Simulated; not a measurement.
C6H8CuO10²⁻, relaxed as a doublet with UKS PBE-D4/def2-SVP, starting from the GFN2-xTB (ALPB water) geometry. Force threshold 0.03 eV/Å.

A multiply charged anion in the gas phase is held together partly by the finite basis. The highest occupied level of the charge -2 doublet lies above zero (up to 2.20 eV). The electron is either unbound and held by the finite basis, or the level is raised by self-interaction error. In the doublet geometry the species has come apart into loosely held pieces. Another isomer (doublet) lies 0.17 eV lower at PBE0-D4/def2-TZVP; other spin states weren't run for this one.

Start:

```tsv
atom	x (Å)	y (Å)	z (Å)
C1	-0.240	-2.577	-1.782
C2	-1.670	2.560	-0.564
C3	2.494	-0.178	0.550
C4	2.379	1.164	-0.218
C5	-0.835	-1.096	2.194
C6	0.052	0.160	2.602
Cu7	-0.091	0.094	-0.209
O8	-0.480	-1.209	-2.092
O9	-1.760	1.169	-0.870
O10	1.517	-0.977	0.404
O11	3.515	-0.429	1.200
O12	3.322	1.961	-0.199
O13	1.311	1.333	-0.884
O14	-1.227	-1.123	1.000
O15	-1.126	-1.892	3.086
O16	0.667	0.105	3.668
O17	-0.021	1.124	1.801
H18	0.155	-0.926	-2.767
H19	-0.394	-3.193	-2.670
H20	-0.954	-2.842	-1.006
H21	0.764	-2.721	-1.376
H22	-2.491	0.779	-0.367
H23	-2.583	3.060	-0.893
H24	-0.808	2.934	-1.111
H25	-1.495	2.719	0.502
```

```tsv
step	energy (eV)	largest force component (eV/Å)	SCF passes
1	-71404.8668	2.869	57
2	-71405.5159	1.225	37
3	-71405.8372	1.076	35
4	-71406.0368	1.644	33
5	-71406.2141	1.350	31
6	-71406.3910	1.109	30
7	-71406.5101	0.684	31
8	-71406.6118	0.368	31
9	-71406.6862	0.885	31
10 (rejected)	-71406.6800	2.423	33
11	-71406.7472	0.195	31
13	-71406.8480	0.389	31
15	-71406.9803	0.902	30
17	-71407.1052	0.633	30
19	-71407.2004	0.370	28
21	-71407.2862	0.201	27
23	-71407.3607	0.258	27
25	-71407.4076	0.143	28
27	-71407.4292	0.141	23
29	-71407.4372	0.063	23
31	-71407.4390	0.051	24
33	-71407.4399	0.039	24
35	-71407.4405	0.046	24
36	-71407.4408	0.025	24
```

Force components are those of the run's own axes.

End:

Cartesian coordinates in Å:
```
C -0.082 -2.969 -1.456
C -2.026 2.202 -0.232
C 2.750 0.185 -1.167
C 3.346 1.161 -0.086
C -1.617 -0.416 1.843
C -0.971 0.514 2.936
Cu 0.838 0.448 0.833
O 0.288 -2.074 -2.464
O -1.912 1.161 -1.159
O 1.536 -0.233 -0.892
O 3.392 -0.136 -2.168
O 4.478 1.636 -0.235
O 2.559 1.398 0.922
O -0.904 -0.516 0.739
O -2.699 -0.971 2.028
O -1.544 0.691 4.017
O 0.162 1.052 2.587
H 0.780 -1.337 -2.002
H -0.807 -3.710 -1.875
H -0.575 -2.477 -0.583
H 0.775 -3.578 -1.045
H -1.574 0.380 -0.646
H -2.879 2.081 0.490
H -2.204 3.157 -0.783
H -1.112 2.352 0.398
```

Bonds lost: Cu7–O9 (atoms count from 1). The end holds 3 separate pieces.

The force fell under the threshold at step 32, but the optimiser went on. No frequencies were taken in this run, so the end may be a saddle point.

Run time 3.1 min (2 threads of AMD EPYC 7R13 on a shared host and a share (18 GiB) of an NVIDIA H100 80GB HBM3), peak host memory 0.97 GiB.
